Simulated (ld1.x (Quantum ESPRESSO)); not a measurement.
## bismuth: ultrasoft pseudisation with LDA (PZ), scalar-relativistic reference atom.

```
Element                 : Bi (Z = 83)
Generator               : ld1.x (Quantum ESPRESSO) 7.5
Type                    : ultrasoft
Functional              : LDA (PZ)
Relativity              : scalar-relativistic
Frozen core             : [Xe] 4f14
Valence charge          : 15
Reference configuration : 5d10 6s1 6p4
Partial waves           : 6s (bound): rcut 1.50, rcutus 1.90 bohr; 6s channel at 3.6 Ry: rcut 1.50, rcutus 1.90 bohr; 6p (bound): rcut 1.75, rcutus 2.30 bohr; 6p channel at 0.1 Ry: rcut 1.75, rcutus 2.30 bohr; 5d (bound): rcut 1.05, rcutus 1.20 bohr; 5d channel at -1.25 Ry: rcut 1.05, rcutus 1.20 bohr
Local potential         : all-electron potential smoothed inside 1.95 bohr (lloc = -2)
Core correction         : Bessel-smoothed model core, default radius (core density twice the valence density)
Augmentation charge     : built from norm-conserving waves at rcut, not smoothed further
```

All-electron outer shells of the reference configuration (LDA (PZ), scalar-relativistic, ld1.x):

```csv
shell,level (eV),outermost node (bohr),outermost maximum (bohr)
4f,-154.71,–,0.34
5p,-97.68,0.48,0.86
5d,-28.79,0.51,1.03
6s,-15.80,0.98,1.86
6p,-5.43,1.14,2.41
```

Task: Does the generator finish with these settings?

Result: Yes, a potential is produced and its reference levels are reproduced.

Task: Estimate the cutoffs (Ry, on a coarse ladder) from which the occupation-weighted sum of valence levels, in a spherical-Bessel basis at the reference potential, stays within 10 and 1 mRy of its value at 400 Ry.

Result: 80 Ry and 140 Ry.

Task: What does a ghost test show?

Result: No extra level below or beside the all-electron valence levels (s, p, d, f tested).

Task: Is the overlap operator S = 1 + Σ q|β⟩⟨β| positive definite (Bessel basis up to 400 Ry)?

Result: Yes: its lowest eigenvalue is 0.56 (p channel).

Task: Which valence shell sets the plane-wave cutoff?

Result: 5d: its level needs 80 Ry to come within 1 mRy, against 15 Ry for 6s.

Task: Tests: 5d10 6s2 6p3; 5d10 6s2 6p2; 5d10 6s2 6p1; 5d9 6s2 6p3; 5d10 6s2 6p0; 5d9 6s2 6p4; 5d10 6s2 6p2.5. Which has the largest error in its energy relative to the reference configuration, and how large is it?

Result: 5d9 6s2 6p4, with -94 meV (all-electron minus pseudo) on +13.95 eV.

Timing: the calculation behind this took 2 s on one thread (processor not recorded).
